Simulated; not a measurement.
Reactions of Cl₂HInSe (`[Cl][In]([Cl])[SeH]`).

Gas-phase electronic energies from the program, PBE0-D4/def2-TZVP geometries. CCSD(T)/CBS is the MP2 limit (def2-TZVPP, def2-QZVPP) plus CCSD(T) − MP2 in def2-TZVPP, frozen cores. This one scheme is used for every species, atoms too. Open shells (•) are unrestricted, without spin–orbit coupling. Spin–orbit coupling would lower the free atoms: a little for Cl; clearly for Se; strongly for In. Elements past krypton have def2 core potentials. Bonds to In, Se are less sure, by a few kJ/mol each and by 10 to 20 or more in all where they break to atoms, as the def2 sets lack core-valence functions. Scalar relativity is left out up to krypton. Each species was taken in one conformer, which may not be the lowest.

Question: Order these by ΔE at CCSD(T)/CBS, lowest first. (An estimate is asked.)
A. `[Cl][In]([Cl])[SeH]` + NH₃ → `[NH2][In]([Cl])[Cl]` + H₂Se
B. `[Cl][In]([Cl])[SeH]` + `[OH][AlH][OH]` → `[OH][Al]([OH])[SeH]` + `[Cl][InH][Cl]`
C. `[Cl][In]([Cl])[SeH]` + `N=C=O` → `O=C=[N][In]([Cl])[Cl]` + H₂Se
D. `[Cl][In]([Cl])[SeH]` → 2 Cl• + H• + In• + Se•
E. `[Cl][In]([Cl])[SeH]` + `CC=N` → `CC(=N)[SeH]` + `[Cl][InH][Cl]`
F. `[Cl][In]([Cl])[SeH]` + `OCO` → `OC(O)[SeH]` + `[Cl][InH][Cl]`
G. `[Cl][In]([Cl])[SeH]` + `B1CO1` → `[SeH]C1BO1` + `[Cl][InH][Cl]`

Answer: B (-6.3 kJ/mol), C (+59.4 kJ/mol), A (+101.4 kJ/mol), E (+128.2 kJ/mol), G (+146.4 kJ/mol), F (+163.5 kJ/mol), D (+1259.5 kJ/mol).

Largest T1 diagnostic: 0.018, for `N=C=O`.

Wall times of runs on species here (3 to 9 atoms): PBE0-D4/def2-TZVPP single point (15 runs), 0.45 to 4.7 s each; MP2/def2-QZVPP single point (10 runs), 5.5 to 36 s each; CCSD(T)/def2-TZVPP single point (15 runs), 1.4 s to 2.5 min each; PBE0-D4/def2-TZVP vibrational analysis (14 runs), 4.5 s to 2.7 min each. They ran on 2 to 4 threads of various AMD EPYC, Arm Neoverse and Intel Xeon processors (where recorded). Some hosts were shared with other jobs. The program was a development build.
